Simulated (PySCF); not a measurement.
**Finite-field polarisability of Fe²⁺ (iron, charge +2)**

[Ar] 3d6, high-spin 5D determinant. Computed with PySCF 2.14 in aug-cc-pwCVTZ, with no relativity, point nucleus. Frozen: [Ar]. Energy changes in a uniform field (μhartree):

| axis | F (au) | HF | MP2 | CCSD | CCSD(T) |
| --- | --- | --- | --- | --- | --- |
| x | 0.0078 | -99.507 | -109.299 | -108.793 | -110.304 |
| x | 0.0156 | -398.169 | -437.392 | -435.367 | -441.424 |
| z | 0.0086 | -100.447 | -107.632 | -107.108 | -108.044 |
| z | 0.0172 | -401.947 | -430.733 | -428.642 | -432.393 |

By symmetry the remaining axis equals x.

Problem. Derive α along x at CCSD(T) from the two fields.

Solution. With ΔE = −αF²/2 − γF⁴/24, α = −(16 ΔE(F) − ΔE(2F))/(6F²) = 3.625 bohr³.

Problem. And the mean polarisability at each level?

Solution. The components xx, yy, zz at CCSD(T) are 3.625, 3.625, 2.921, the third axis being equal by symmetry to one of the two computed. Means: HF 3.086, MP2 3.365, CCSD 3.349, CCSD(T) 3.391 bohr³.

Run time: the PySCF run behind this needed 7.4 min of wall time on one thread of Arm Neoverse V2. The host was shared with other jobs. Work shared with other runs, such as the integrals, isn't counted.
